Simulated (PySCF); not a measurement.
**A survey of ²⁹Si NMR shifts**

Gas phase, one computed conformer, relativity neglected, fast rotation and ring inversion assumed for equivalent nuclei. NMR shieldings at PBE0/pcSseg-1/GIAO; structure optimised with GFN2-xTB; PySCF 2.14.0 with density-fitted response routines.

Shieldings were converted by a linear fit to measured shifts: ²⁹Si (scatter 8.9 ppm rms, 25.8 ppm with the 6 outliers that the fit left out vs TMS, solution or neat liquid). A few per cent of atoms miss by over 2 rms, more outside the fitted compound classes.

Give the ²⁹Si shifts of `C=C(C)CC(=O)[SiH2]CCl`, `O=P1(N([SiH3])[SiH3])CC1`, `CC/C(C(=O)Cl)=C(\C)[SiH3]`, `CCC(=O)/C(Cl)=C/[SiH2]C`, `C=N[Si@H](O)N(C)C`, `COC1=C[SiH2][C@H]1CCCl`, `CN([SiH3])[SiH2]N`.

Answers


```csv
compound,environment,δ (ppm)
C=C(C)CC(=O)[SiH2]CCl,"silicon bonded to 2 C, 2 H",-61.3
O=P1(N([SiH3])[SiH3])CC1,"silicon bonded to N, 3 H (×2)",-44.6
CC/C(C(=O)Cl)=C(\C)[SiH3],"silicon bonded to C, 3 H",-68.2
CCC(=O)/C(Cl)=C/[SiH2]C,"silicon bonded to 2 C, 2 H",-52.3
C=N[Si@H](O)N(C)C,"silicon bonded to 2 N, O, H",-39.1
COC1=C[SiH2][C@H]1CCCl,"silicon bonded to 2 C, 2 H, in a 4-membered ring",-59.9
[CH3:1][N:2]([SiH3:3])[SiH2:4][NH2:5],"Si4: silicon bonded to 2 N, 2 H",-32.4
[CH3:1][N:2]([SiH3:3])[SiH2:4][NH2:5],"Si3: silicon bonded to N, 3 H",-47.2
```

Time and hardware: 7 timed runs behind this (PBE0/pcSseg-1 NMR shielding; inputs of 15 to 20 atoms) took 17 to 87 s of wall time each (median 55 s), on one thread of various Arm Neoverse processors (where recorded). Some hosts were shared, so the times are rough.
